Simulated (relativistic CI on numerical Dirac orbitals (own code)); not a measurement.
Energy levels of Cm68+

Calculated at this level of theory: Dirac-Coulomb-Breit CI, KLI orbitals optimised for each configuration, model QED (radiative potential, 1s self-energy scaled to tabulated hydrogen-like ionisation energies), unscaled Slater integrals (own radial code, finite nucleus).

CI space (outside the closed core [Ne]): 3s²3p⁶3d¹⁰, 3s²3p⁶3d⁹4s, 3s²3p⁶3d⁹4p, 3s²3p⁶3d⁹4d, 3s²3p⁵3d¹⁰4s, 3s²3p⁶3d⁹4f, 3s²3p⁵3d¹⁰4p, 3s²3p⁶3d⁸4s², 3s²3p⁶3d⁸4s4p, 3s²3p⁵3d¹⁰4d, 3s²3p⁶3d⁹5s, 3s²3p⁶3d⁸4s4d, 3s²3p⁶3d⁸4p², 3s²3p⁵3d¹⁰4f, 3s3p⁶3d¹⁰4s, 3s²3p⁵3d⁹4s², 3s²3p⁶3d⁹5p, 3s²3p⁶3d⁸4p4d, 3s²3p⁶3d⁹5d, 3s3p⁶3d¹⁰4p, 3s²3p⁵3d⁹4s4p, 3s²3p⁶3d⁹5f, 3s²3p⁶3d⁹5g, 3s²3p⁶3d⁸4d², 3s²3p⁵3d⁹4s4d, 3s²3p⁵3d⁹4p², 3s3p⁶3d¹⁰4d, 3s²3p⁴3d¹⁰4s², 3s3p⁶3d⁹4s², 3s²3p⁵3d¹⁰5s, 3s²3p⁶3d⁹6s, 3s²3p⁵3d⁹4p4d, 3s3p⁶3d¹⁰4f, 3s²3p⁶3d⁹6p, 3s²3p⁵3d¹⁰5p, 3s²3p⁶3d⁹6d. Levels of other configurations are missing.

```
No.  Configuration  Term  J   E (eV)    %  Next component (%)  Lifetime (s)         jj configuration (%)
  1     3s²3p⁶3d¹⁰    ¹S  0     0.00  100                                                   closed (100)
  2    3s²3p⁶3d⁹4s    ³D  3  2955.20  100                                               3d5/2^5 4s (100)
  3    3s²3p⁶3d⁹4s    ¹D  2  2958.12   59               41 ³D      2.20e-11             3d5/2^5 4s (100)
  4    3s²3p⁶3d⁹4p   ³P°  2  3111.78   49              35 ³D°      1.12e-11          3d5/2^5 4p1/2 (100)
  5    3s²3p⁶3d⁹4p   ³F°  3  3113.08   45              33 ¹F°      1.10e-11          3d5/2^5 4p1/2 (100)
  6    3s²3p⁶3d⁹4s    ³D  1  3186.52  100                          9.81e-09     3d3/2^3 3d5/2^6 4s (100)
  7    3s²3p⁶3d⁹4s    ³D  2  3188.16   59               41 ¹D      2.89e-11     3d3/2^3 3d5/2^6 4s (100)
  8    3s²3p⁶3d⁹4p   ³F°  2  3342.56   76              19 ¹D°      1.11e-11  3d3/2^3 3d5/2^6 4p1/2 (100)
  9    3s²3p⁶3d⁹4p   ³D°  1  3348.18   50              32 ¹P°      2.96e-14  3d3/2^3 3d5/2^6 4p1/2 (100)
 10    3s²3p⁶3d⁹4p   ³F°  4  3524.61  100                          2.12e-13          3d5/2^5 4p3/2 (100)
 11    3s²3p⁶3d⁹4p   ¹D°  2  3526.98   48              40 ³P°      2.22e-13           3d5/2^5 4p3/2 (99)
 12    3s²3p⁶3d⁹4p   ¹P°  1  3528.64   60              31 ³P°      1.82e-14           3d5/2^5 4p3/2 (99)
 13    3s²3p⁶3d⁹4p   ³D°  3  3532.19   71              26 ¹F°      2.05e-13          3d5/2^5 4p3/2 (100)
 14   3s²3p⁵3d¹⁰4s   ³P°  2  3738.09   93   3 3s²3p⁶3d⁹4p ³D°      1.86e-13              3p3/2^3 4s (93)
 15    3s²3p⁶3d⁹4d    ³P  1  3738.48   47               37 ³S      2.05e-13           3d5/2^5 4d3/2 (97)
 16   3s²3p⁵3d¹⁰4s   ¹P°  1  3742.46   57              29 ³P°      1.53e-14              3p3/2^3 4s (86)
 17    3s²3p⁶3d⁹4d    ³G  4  3746.14   51               40 ¹G      1.64e-13          3d5/2^5 4d3/2 (100)
 18    3s²3p⁶3d⁹4d    ³D  2  3748.07   50               27 ³P      1.73e-13           3d5/2^5 4d3/2 (99)
 19    3s²3p⁶3d⁹4p   ³P°  0  3751.76  100                          2.18e-13  3d3/2^3 3d5/2^6 4p3/2 (100)
 20    3s²3p⁶3d⁹4d    ³F  3  3752.09   49               23 ¹F      1.59e-13          3d5/2^5 4d3/2 (100)
 21    3s²3p⁶3d⁹4p   ³F°  3  3757.96   53              40 ¹F°      2.11e-13  3d3/2^3 3d5/2^6 4p3/2 (100)
 22    3s²3p⁶3d⁹4p   ³P°  1  3760.16   46              35 ³D°      2.75e-14   3d3/2^3 3d5/2^6 4p3/2 (87)
 23    3s²3p⁶3d⁹4p   ³D°  2  3763.63   51              19 ¹D°      1.86e-13   3d3/2^3 3d5/2^6 4p3/2 (94)
 24    3s²3p⁶3d⁹4d    ¹P  1  3825.29   56               25 ³S      1.19e-12           3d5/2^5 4d5/2 (99)
 25    3s²3p⁶3d⁹4d    ³G  5  3827.75  100                          1.15e-12          3d5/2^5 4d5/2 (100)
 26    3s²3p⁶3d⁹4d    ³D  3  3833.92   61               36 ¹F      1.13e-12          3d5/2^5 4d5/2 (100)
 27    3s²3p⁶3d⁹4d    ¹D  2  3835.85   48               43 ³P      8.90e-13          3d5/2^5 4d5/2 (100)
 28    3s²3p⁶3d⁹4d    ³F  4  3836.62   81               19 ¹G      1.09e-12          3d5/2^5 4d5/2 (100)
 29    3s²3p⁶3d⁹4d    ³P  0  3871.15   70               30 ¹S      6.49e-13           3d5/2^5 4d5/2 (91)
 30   3s²3p⁵3d¹⁰4p    ³P  1  3897.86   48               30 ³S      1.45e-13           3p3/2^3 4p1/2 (97)
 31   3s²3p⁵3d¹⁰4p    ³D  2  3897.90   50               33 ¹D      1.62e-13           3p3/2^3 4p1/2 (99)
 32    3s²3p⁶3d⁹4d    ³G  3  3976.41   83               16 ¹F      1.63e-13  3d3/2^3 3d5/2^6 4d3/2 (100)
 33    3s²3p⁶3d⁹4d    ³D  1  3976.68   54               37 ¹P      1.66e-13   3d3/2^3 3d5/2^6 4d3/2 (99)
 34    3s²3p⁶3d⁹4d    ³F  2  3985.57   66               29 ¹D      1.52e-13  3d3/2^3 3d5/2^6 4d3/2 (100)
 35    3s²3p⁶3d⁹4d    ¹S  0  4028.76   69               30 ³P      1.30e-13   3d3/2^3 3d5/2^6 4d3/2 (90)
 36    3s²3p⁶3d⁹4f   ³P°  0  4045.79  100                          1.62e-12          3d5/2^5 4f5/2 (100)
 37    3s²3p⁶3d⁹4f   ³P°  1  4051.21   67              33 ³D°      6.28e-13           3d5/2^5 4f5/2 (96)
 38    3s²3p⁶3d⁹4f   ³H°  5  4055.66   52              44 ¹H°      1.52e-12          3d5/2^5 4f5/2 (100)
 39    3s²3p⁶3d⁹4d    ³P  1  4057.39   51               29 ³S      1.14e-12  3d3/2^3 3d5/2^6 4d5/2 (100)
 40    3s²3p⁶3d⁹4f   ³D°  2  4058.54   55              26 ³F°      1.51e-12           3d5/2^5 4f5/2 (99)
 41    3s²3p⁶3d⁹4d    ³G  4  4061.34   49               40 ¹G      1.13e-12  3d3/2^3 3d5/2^6 4d5/2 (100)
 42    3s²3p⁶3d⁹4f   ³F°  3  4062.86   55              18 ³G°      1.48e-12           3d5/2^5 4f5/2 (98)
 43    3s²3p⁶3d⁹4f   ³G°  4  4063.99   51              26 ¹G°      1.46e-12          3d5/2^5 4f5/2 (100)
 44    3s²3p⁶3d⁹4d    ³D  2  4064.37   50               24 ³P      1.05e-12  3d3/2^3 3d5/2^6 4d5/2 (100)
 45    3s²3p⁶3d⁹4d    ³F  3  4066.95   51               25 ¹F      1.10e-12  3d3/2^3 3d5/2^6 4d5/2 (100)
```

Energies count from the lowest computed level; ° marks odd parity; lifetimes are radiative, by E1, M1, E2, M2 decay to levels of this space only; some are left blank where a channel outside the calculation adds to the decay or the decay crosses a small, uncertain gap. Filled j subshells are mostly left out of the jj labels.

The mean weight of the leading LS term, summed over parents, in these 45 levels is 64 %, and that of the leading jj configuration (from the same eigenvectors) 98 %, so jj coupling describes them better and the LS labels are nominal.

At this charge energies of transitions that change n are usually good to better than 1 %, and those within a shell (Δn = 0) to a few per cent.

LS names give the leading component of a level, which can be under half, so a name can repeat, a term be missing and a line seem to break the LS rules.

The calculation behind this took 4.4 s of wall time on one thread (processor not recorded).
